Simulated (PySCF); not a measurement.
**C5H4N3: g tensor and hyperfine couplings**

Species: C5H4N3 (doublet state).
Cartesian coordinates in Å at the GFN2-xTB level; atoms count from 1:
```
atom  x, y, z in Å
N1     3.5292   -0.4286    0.2401
C2     2.3802   -0.5197    0.1687
C3     1.0092   -0.6689    0.0902
C4     0.1355    0.4210   -0.0333
C5     0.6922    1.7244   -0.0911
N6     1.1239    2.7845   -0.1388
C7    -1.2473    0.3478   -0.1010
N8    -1.9647   -0.7929   -0.0669
H9     0.6322   -1.6811    0.1297
H10   -1.8148    1.2615   -0.1983
H11   -1.5069   -1.6800    0.0510
H12   -2.9674   -0.7686   -0.0763
```

The hyperfine couplings belong to this conformer and change with its torsions.

The species is `N#C/C=C(\C#N)[CH]N` [radical].

Method used: UKS B3LYP, pcH-1 on C H N, non-relativistic, mean-field spin-orbit, GIAO in PySCF. Geometry: GFN2-xTB, one conformer, isolated molecule. Couplings are sensitive to structure, and on GFN2-xTB geometries they can be far from those on DFT ones. No stability test was run, so a lower SCF solution isn't excluded.

- g1, g2, g3: 2.00218, 2.00312, 2.00337
- g_iso: 2.00289
- Form of g: rhombic: the two nearest values differ by 21 % of g3 − g1
- ⟨S²⟩: 0.7704 (exact 0.7500)
- α and β electrons: 28, 27
- HOMO–LUMO gap, α and β orbitals: 4.54, 4.18 eV
- Total energy: -357.14050 Eh
- Basis functions: 240

Hyperfine couplings atom by atom, in G; T1 to T3 are the principal values of the dipolar part; ρ(0) is the spin density at the nucleus (MHz turned into gauss with g_iso; 10 G = 1 mT):

| atom | isotope | a_iso | T1 | T2 | T3 | Mulliken spin population | ρ(0) (bohr⁻³) |
| --- | --- | --- | --- | --- | --- | --- | --- |
| N1 | 14N | 2.2 | -4.5 | -3.4 | 7.9 | 0.26 | 0.0191 |
| C2 | 13C | -14.9 | -4.9 | -0.4 | 5.3 | -0.15 | -0.0371 |
| C3 | 13C | 16.9 | -16.2 | -15.9 | 32.1 | 0.58 | 0.0422 |
| C4 | 13C | -11.6 | -3.4 | 1.0 | 2.4 | -0.12 | -0.0289 |
| C5 | 13C | 1.0 | -0.1 | 0.0 | 0.1 | 0.01 | 0.0025 |
| N6 | 14N | -0.1 | -0.2 | -0.1 | 0.2 | -0.01 | -0.0007 |
| C7 | 13C | 8.9 | -10.4 | -10.2 | 20.6 | 0.34 | 0.0223 |
| N8 | 14N | 1.8 | -2.9 | -2.8 | 5.7 | 0.14 | 0.0155 |
| H9 | 1H | -13.3 | -6.7 | -0.5 | 7.2 | -0.02 | -0.0083 |
| H10 | 1H | -9.0 | -5.1 | -0.5 | 5.6 | -0.02 | -0.0056 |
| H11 | 1H | -4.3 | -2.5 | -1.3 | 3.7 | -0.01 | -0.0027 |
| H12 | 1H | -4.3 | -3.6 | -1.1 | 4.7 | -0.01 | -0.0027 |

The largest Mulliken spin populations are on C3 (+0.58), C7 (+0.34), N1 (+0.26) and C2 (-0.15). Three atoms exceed +0.15. The positive populations add up to 1.32 and the negative ones to -0.32, together 2S = 1. The angles at C3 add up to 360.0°, so it is planar.

The SMILES `N#C/C=C(\C#N)[CH]N` draws the unpaired electron on C7, whose computed spin population is only +0.34.

Axes: g1 is normal to the molecular plane and g3 points within 4° of the C3–C4 bond.

Under fast tumbling the dipolar parts average out, and these isotropic splittings remain: 1 × 1H (H9, I = 1/2, 2 lines) with 1.33 mT, 1 × 1H (H10, I = 1/2, 2 lines) with 0.90 mT, 1 × 1H (H12, I = 1/2, 2 lines) with 0.43 mT, 1 × 1H (H11, I = 1/2, 2 lines) with 0.43 mT, 1 × 14N (N1, I = 1, 3 lines) with 0.22 mT and 1 × 14N (N8, I = 1, 3 lines) with 0.18 mT.

H11 and H12 aren't averaged: N8 is flat or nearly so (angle sum 360°), and its turn about the short N8–C7 bond (1.35 Å) is taken as slow.

The 13C coupling of C3 (47.4 MHz) shows only in satellite lines or after enrichment, since that isotope makes up about 1.07 % of natural carbon.

Time: 43 s (grids of density and orbitals included); peak memory 0.92 GiB. Hardware: one thread, Arm Neoverse V2 (aarch64) (shared host).
